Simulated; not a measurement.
Results of a calculation; reference values are marked as such.
Pu II, 93 electrons, occupied as [Rn] 5f5.5 7s1.5 (fractional occupations, a model configuration). Level of theory: scalar-relativistic Kohn-Sham, r2SCAN, spin-polarised, spherical densities, finite nucleus; open shells are filled with parallel spins first (spin-orbit coupling, left out, can overturn this in heavy ions); meta-GGA in the generalised Kohn-Sham scheme; Fermi nuclear charge, rms radius 5.8948 fm (a radial shooting solver on a logarithmic mesh with Libxc functionals).

Normalised radial functions P(r) = r R(r), r in bohr:

r	5f up	7s down	5f down
0.003076	0.0000	0.0409	0.0000
0.003609	0.0000	0.0427	0.0000
0.004235	0.0000	0.0439	0.0000
0.00497	0.0000	0.0442	0.0000
0.005833	0.0000	0.0434	0.0000
0.006845	0.0000	0.0411	0.0000
0.008032	0.0001	0.0370	0.0001
0.009426	0.0001	0.0307	0.0001
0.01106	0.0002	0.0220	0.0002
0.01298	0.0004	0.0108	0.0003
0.01523	0.0006	-0.0026	0.0006
0.01788	0.0011	-0.0178	0.0011
0.02098	0.0019	-0.0337	0.0019
0.02462	0.0033	-0.0486	0.0032
0.02889	0.0056	-0.0603	0.0055
0.0339	0.0094	-0.0658	0.0092
0.03978	0.0155	-0.0626	0.0152
0.04669	0.0252	-0.0484	0.0246
0.05479	0.0400	-0.0228	0.0390
0.0643	0.0620	0.0117	0.0604
0.07545	0.0933	0.0491	0.0910
0.08784	0.1336	0.0786	0.1303
0.1031	0.1880	0.0926	0.1832
0.121	0.2533	0.0799	0.2469
0.142	0.3249	0.0379	0.3166
0.1666	0.3933	-0.0249	0.3832
0.1955	0.4447	-0.0886	0.4331
0.2294	0.4618	-0.1260	0.4495
0.2692	0.4272	-0.1148	0.4154
0.3159	0.3283	-0.0495	0.3186
0.3707	0.1636	0.0499	0.1575
0.4351	-0.0551	0.1428	-0.0561
0.5105	-0.3033	0.1837	-0.2981
0.5991	-0.5460	0.1443	-0.5334
0.7031	-0.7465	0.0307	-0.7261
0.8251	-0.8763	-0.1166	-0.8500
0.9682	-0.9246	-0.2391	-0.8953
1.136	-0.8972	-0.2867	-0.8703
1.333	-0.8116	-0.2354	-0.7929
1.565	-0.6901	-0.0959	-0.6841
1.836	-0.5536	0.0964	-0.5625
2.155	-0.4200	0.2929	-0.4419
2.509	-0.3073	0.4440	-0.3379
2.944	-0.2094	0.5511	-0.2453
3.455	-0.1344	0.5888	-0.1702
4.054	-0.0812	0.5499	-0.1121
4.758	-0.0455	0.4523	-0.0703
5.583	-0.0229	0.3260	-0.0414
6.552	-0.0102	0.2033	-0.0220
7.689	-0.0039	0.1079	-0.0103
9.023	-0.0012	0.0474	-0.0041
10.59	-0.0003	0.0168	-0.0014
12.43	-0.0001	0.0048	-0.0004

5f up: eigenvalue -11.629 eV, 1 radial node at r = 0.419 bohr, <r> = 1.34 bohr, 90 % of the charge inside 2.16 bohr. 7s down: eigenvalue -8.744 eV, 6 radial nodes at r = 0.0148, 0.0611, 0.157, 0.343, 0.728, 1.70 bohr, <r> = 3.89 bohr, 90 % of the charge inside 5.62 bohr. 5f down (empty): eigenvalue -7.529 eV, 1 radial node at r = 0.418 bohr, <r> = 1.41 bohr, 90 % of the charge inside 2.35 bohr.

The calculation behind this took 0.33 s of wall time on one thread (processor not recorded).
